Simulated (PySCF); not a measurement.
# Gas-phase XPS of `CN[SiH2]F`, computed

CH6FNSi.
Structure used (PBE0-D3(BJ)/def2-SVP), in Å, numbered top down from 1:
```xyz
10
CH6FNSi angstrom
C     -1.5994   -0.2965    0.0229
N     -0.3291    0.2658   -0.3591
Si     1.2029   -0.1696    0.2703
F      2.2753    0.7622   -0.5177
H     -2.2657    0.4367    0.5129
H     -1.4515   -1.1162    0.7445
H     -2.1475   -0.7294   -0.8332
H     -0.3667    1.0212   -1.0330
H      1.3566    0.1013    1.7314
H      1.5490   -1.6004    0.0178
```

Theory: delta-SCF UKS SCAN, pcX-2 on the ionised atom, pcseg-1 elsewhere, spin-free X2C (PySCF 2.14.0). Binding energies are ΔSCF values: E(core-ionised, relaxed orbitals) − E(ground state) at a fixed geometry, referred to the vacuum level.

Problem. List the computed XPS lines with their assignment.

Solution. 
```
atom(s)     bonded to     level  binding energy (eV)  2p1/2 (eV)  count
    Si3  F, N and 2 H  Si 2p3/2               108.11      108.73      1
     C1     N and 3 H      C 1s               292.05           –      1
     N2   C, H and Si      N 1s               404.80           –      1
     F4            Si      F 1s               692.29           –      1
    Si3  F, N and 2 H     Si 1s              1848.13           –      1
```

Problem. Which photon energy gives electrons from N 1s of N2 (atom 2) a kinetic energy of 100 eV, and what is their de Broglie wavelength?

Solution. hν = 404.80 + 100 = 504.80 eV, recoil neglected; λ = 12.264 Å/√(E/eV) = 1.23 Å.

Problem. Which effective nuclear charge Zeff reproduces each element's mean 1s value in the hydrogen-like formula E = 13.606 eV × Zeff²?

Solution. C (Z = 6): mean 292.0 eV, Zeff = 4.63, Z − Zeff = 1.37; N (Z = 7): mean 404.8 eV, Zeff = 5.45, Z − Zeff = 1.55; F (Z = 9): mean 692.3 eV, Zeff = 7.13, Z − Zeff = 1.87; Si (Z = 14): mean 1848.1 eV, Zeff = 11.65, Z − Zeff = 2.35. Means run over the listed sites, weighted by atom count.

For 2p shells one spin-free hole was relaxed; a mean-field spin–orbit operator and the ground-state splitting of the three 2p orbitals were then diagonalised within the shell. The shell's mean is (2 × 2p3/2 + 2p1/2)/3, and the degeneracies 2j + 1 give areas of 2:1. 2p1/2 minus 2p3/2 (ligand field included): Si 0.63 eV. Isolated species at its PBE0-D3(BJ)/def2-SVP geometry (one conformer only).

Time and hardware: the PySCF run behind this (10 atoms in its input) took 18 s (wall time) on one thread (processor not recorded).
